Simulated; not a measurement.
The numbers below are computed, except where a source is named.
Species: neutral neptunium. Configuration: [Rn] 5f3 6d0.5 7s1.5 7p2 (fractional occupations, a model configuration). Code: a radial shooting solver on a logarithmic mesh with Libxc functionals. Model: scalar-relativistic Kohn-Sham, BLYP, spin-unpolarised, spherical densities, point nucleus.

Normalised radial functions P(r) = r R(r), r in bohr:

r	6p
0.001688	0.0053
0.002343	0.0090
0.003253	0.0149
0.004516	0.0246
0.006268	0.0398
0.008702	0.0625
0.01208	0.0938
0.01677	0.1310
0.02328	0.1634
0.03232	0.1668
0.04486	0.1076
0.06227	-0.0300
0.08645	-0.1900
0.12	-0.2197
0.1666	0.0000
0.2313	0.2928
0.321	0.2314
0.4457	-0.2390
0.6137	-0.4854
0.852	-0.0336
1.183	0.6770
1.642	0.9010
2.279	0.5916
3.164	0.2184
4.392	0.0432
6.097	0.0039
8.464	0.0001
11.75	0.0000
16.31	0.0000

6p: eigenvalue -30.378 eV, 4 radial nodes at r = 0.0586, 0.167, 0.383, 0.865 bohr, <r> = 1.73 bohr, 90 % of the charge inside 2.48 bohr.

The calculation behind this took 0.16 s of wall time on one thread (processor not recorded).
